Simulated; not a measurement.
Correlation energies from several functionals, in hartree. Species: Bh [Rn] 5f14 6d5 7s2; At20+ [Kr] 4d10 4f14 5s2 5p3; Ba+ [Xe] 6s1. All-electron calculation, non-relativistic Kohn-Sham, exchange-only PBE, spin-polarised, spherical densities, point nucleus. Program: a radial shooting solver on a logarithmic mesh with Libxc functionals. Every spin shell is full or empty, so the densities are truly spherical. Functionals are evaluated on that one density, not self-consistently.

functional       Bh    At20+      Ba+
PW92        -11.538  -7.5042  -5.3185
VWN5        -11.583  -7.5335  -5.3411
PZ          -11.549  -7.5137  -5.3191
Chachiyo    -11.420  -7.4354  -5.2511
LYP         -5.9036  -3.7143  -2.8068
P86         -7.8051  -4.8046  -3.3899
PW91        -7.4555  -4.5782  -3.2241
OP (B88)    -5.8145  -3.6514  -2.7258
revTPSS     -7.0176  -4.2411  -3.0194
SCAN        -7.0470  -4.2503  -2.9861
B95         -8.7225  -5.4628  -3.6640

Cost: 3 timed runs behind this took 0.17 to 0.31 s of wall time each, on one thread (processor not recorded).
